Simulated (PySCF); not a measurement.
A mixed set of molecules. Method: TDDFT B3LYP/def2-SVPD, vertical, gas phase, core orbitals frozen in the response in PySCF 2.14.0, density-fitted response routines. Geometries: GFN2-xTB; one conformer of each isolated species. Triplets are in the Tamm–Dancoff approximation.

Question: Rank by computed lowest singlet excitation energy, highest first.
A. `C#CC(N)=O` (C3H3NO)
B. `C=CCOC(=S)O[SiH3]` (C4H8O2SSi)
C. `N#CSC#N` (C2N2S)
D. `CCN` (C2H7N)
E. `[SiH3]O[C@@H]1CCS1` (C3H8OSSi)

Answer: D (5.95 eV), C (5.31 eV), A (4.79 eV), E (4.47 eV), B (3.81 eV).

```json
{"SMILES": "CCN", "S1 (eV)": "5.95", "LUMO (eV)": "0.42", "HOMO (eV)": "-6.59", "gap (eV)": "7.01", "first f ≥ 0.01 (nm)": "208", "S1 mainly": "H→L (96%)"}
{"SMILES": "N#CSC#N", "S1 (eV)": "5.31", "LUMO (eV)": "-2.05", "HOMO (eV)": "-8.78", "gap (eV)": "6.73", "first f ≥ 0.01 (nm)": "182", "S1 mainly": "H→L (99%)"}
{"SMILES": "C#CC(N)=O", "S1 (eV)": "4.79", "LUMO (eV)": "-1.35", "HOMO (eV)": "-7.70", "gap (eV)": "6.35", "first f ≥ 0.01 (nm)": "202", "S1 mainly": "H→L (99%)"}
{"SMILES": "[SiH3]O[C@@H]1CCS1", "S1 (eV)": "4.47", "LUMO (eV)": "-0.60", "HOMO (eV)": "-6.32", "gap (eV)": "5.72", "first f ≥ 0.01 (nm)": "220", "S1 mainly": "H→L (94%)"}
{"SMILES": "C=CCOC(=S)O[SiH3]", "S1 (eV)": "3.81", "LUMO (eV)": "-1.12", "HOMO (eV)": "-6.32", "gap (eV)": "5.20", "first f ≥ 0.01 (nm)": "244", "S1 mainly": "H→L (100%)"}
```

H and L stand for HOMO and LUMO.

Mean S1 by what the SMILES shows (count): single bonds only 5.21 eV (2); a double or triple bond but no aromatic ring 4.63 eV (3).

- `CCN`: Löwdin shares by element: HOMO nitrogen 64%, carbon 19%, hydrogen 6% or more; LUMO carbon 41%, nitrogen 11%, hydrogen 9% or more (atoms not listed hold the other 39%).
- `N#CSC#N`: Löwdin shares by element: HOMO sulfur 42%, nitrogen 33%, carbon 12% or more; LUMO sulfur 53%, carbon 33%, nitrogen 7% or more.
- `C#CC(N)=O`: Löwdin shares by element: HOMO oxygen 66%, carbon 28%; LUMO carbon 63%, oxygen 19% (atoms not listed hold the other 18%).
- `[SiH3]O[C@@H]1CCS1`: Löwdin shares by element: HOMO sulfur 71%, carbon 18% or more; LUMO sulfur 37%, carbon 21% or more, silicon 14% (atoms not listed hold the other 28%).
- `C=CCOC(=S)O[SiH3]`: S1 has the pattern of n→π* at C=S.

Time and hardware: 5 timed runs behind this (TDDFT B3LYP/def2-SVPD; inputs of 5 to 16 atoms) took 4.2 to 51 s of wall time each (median 8.5 s), on one thread of Arm Neoverse V2 (where recorded). Some hosts were shared, so the times are rough.
